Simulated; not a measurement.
Start from `CCNCO` and change one atom or group to get `OBNCO`.

PBE0-D4/def2-TZVP geometries, multiplicity 1. Each molecule was computed in one conformer, which needn't be the lowest.

| property | `CCNCO` |
| --- | --- |
| LUMO energy (ωB97M-V/def2-TZVPP) / eV | 2.54 |
| HOMO–LUMO gap (PBE0/def2-TZVPP) / eV | 7.86 |
| HOMO energy (ωB97M-V/def2-TZVPP) / eV | -9.10 |
| LUMO energy (B3LYP/def2-TZVPP) / eV | 0.78 |
| HOMO energy (PBE0/def2-TZVPP) / eV | -6.73 |
| LUMO energy (PBE/def2-TZVPP) / eV | 0.32 |

Problem. Give the same properties after the change, and the shifts. (Estimate.)

Solution. The calculation gave: 
```
                             property  `OBNCO`  shift
LUMO energy (ωB97M-V/def2-TZVPP) / eV     1.98  -0.56
 HOMO–LUMO gap (PBE0/def2-TZVPP) / eV     8.42   0.56
HOMO energy (ωB97M-V/def2-TZVPP) / eV   -10.13  -1.03
  LUMO energy (B3LYP/def2-TZVPP) / eV     0.29  -0.49
   HOMO energy (PBE0/def2-TZVPP) / eV    -7.76  -1.03
    LUMO energy (PBE/def2-TZVPP) / eV    -0.18  -0.50
```

With PBE0 the HOMO falls by 1.03 eV and the LUMO falls by 0.47 eV, so the gap widens by about 0.56 eV. PBE moves the HOMO by -0.97 eV and ωB97M-V by -1.03 eV.

Positive LUMOs are unbound, so they and the gaps depend on the basis.

B3LYP here is the variant with VWN-RPA as its local correlation; programs differ in this.

Wall times of runs on species here (11 to 14 atoms): PBE0-D4/def2-TZVPP single point (2 runs), 2.8 to 3.3 s each on 2 to 4 threads; PBE0-D4/def2-TZVP vibrational analysis, 2.6 min on 4 threads. They ran on AMD EPYC 7R13 or Arm Neoverse V2. The hosts were shared, and the program was a development build.
